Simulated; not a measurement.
All-electron atom: Se III in [Ar] 3d10 4s1.5 4p2 5p0.5 (fractional occupations, a model configuration). Calculated with a radial shooting solver on a logarithmic mesh with Libxc functionals: Dirac Kohn-Sham, LDA (Slater exchange, VWN5 correlation), spin-unpolarised, spherical densities, finite nucleus; open shells are shared between the two j in proportion to 2j + 1; Fermi nuclear charge, rms radius 4.14 fm.

Radial electron density D(r) = 4 pi r^2 rho(r):

r (bohr),D(r) (e/bohr)
0.00308,3.062
0.004108,4.989
0.005524,8.042
0.007367,12.40
0.009905,18.53
0.01332,26.12
0.01776,33.88
0.02388,40.14
0.03211,42.15
0.04282,39.31
0.05757,35.01
0.0774,35.98
0.1032,43.80
0.1388,49.53
0.1851,42.50
0.2489,29.30
0.3346,27.36
0.4463,32.61
0.6001,27.94
0.8068,14.86
1.076,6.241
1.447,3.416
1.945,2.085
2.594,0.8271
3.488,0.2499
4.652,0.1568
6.254,0.07141
8.409,0.01037
11.22,0.0003887

D(r) has 3 maxima, at r = 0.0308, 0.139, 0.468 bohr, and minima at 0.0649, 0.299 bohr, inside which lie 2.09, 11.04 electrons.

The run behind this took 0.11 s of wall time on one thread (processor not recorded).
